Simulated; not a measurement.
Fe(CO)5 (FeC5O5), relaxed as a singlet with RKS r2SCAN-D4/def2-SVP, starting from the GFN2-xTB geometry. Force threshold 0.02 eV/Å.

Start:

Cartesian coordinates in Å:
```
Fe -0.0001 -0.0006 -0.0006
C -0.3323 1.5979 0.6892
O -0.5474 2.6270 1.1348
C 0.3318 -1.6006 -0.6872
O 0.5466 -2.6307 -1.1306
C 1.7676 0.3506 0.0366
O 2.8871 0.5743 0.0609
C -0.9707 0.4242 -1.4593
O -1.5844 0.6932 -2.3839
C -0.7967 -0.7740 1.4196
O -1.3013 -1.2616 2.3205
```

| step | energy (eV) | largest force component (eV/Å) | SCF passes |
| --- | --- | --- | --- |
| 1 | -49786.0076 | 1.144 | 38 |
| 2 | -49786.0361 | 0.341 | 24 |
| 3 | -49786.0407 | 0.068 | 24 |
| 4 | -49786.0407 | 0.002 | 16 |

Force components are those of the run's own axes.

End:

Cartesian coordinates in Å:
```
Fe -0.0001 -0.0001 0.0000
C -0.3370 1.6211 0.6972
O -0.5520 2.6559 1.1424
C 0.3367 -1.6216 -0.6963
O 0.5516 -2.6569 -1.1406
C 1.7566 0.3486 0.0377
O 2.8844 0.5726 0.0617
C -0.9650 0.4220 -1.4490
O -1.5843 0.6930 -2.3794
C -0.7914 -0.7703 1.4104
O -1.2995 -1.2646 2.3160
```

By distances, no bond broke or formed. The bond that changes most is Fe1–C2, from 1.77 to 1.80 Å (atoms count from 1).

No frequencies were taken in this run, so the end may be a saddle point.

It took 7.5 s on 4 threads of Intel Xeon 6975P-C on a shared host.
